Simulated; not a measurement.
Pb+, configuration [Xe] 4f14 5d9 6s2 6p2 (not the ground configuration). Method: Dirac Kohn-Sham, PBE, spin-unpolarised, spherical densities, point nucleus; open shells fill j = l - 1/2 first; computed with a radial shooting solver on a logarithmic mesh with Libxc functionals.

X-ray form factor f0, the Fourier transform of the density (f0(0) = 81):

sin(theta)/lambda (1/angstrom),f0 (electrons)
0.05,79.942
0.1,77.133
0.15,73.360
0.2,69.299
0.25,65.321
0.3,61.564
0.4,54.811
0.5,49.032
0.6,44.121
0.8,36.296
1,30.213
1.25,24.301
1.5,20.065
2,15.332

Time and hardware: the calculation behind this took 0.26 s on one thread (processor not recorded).
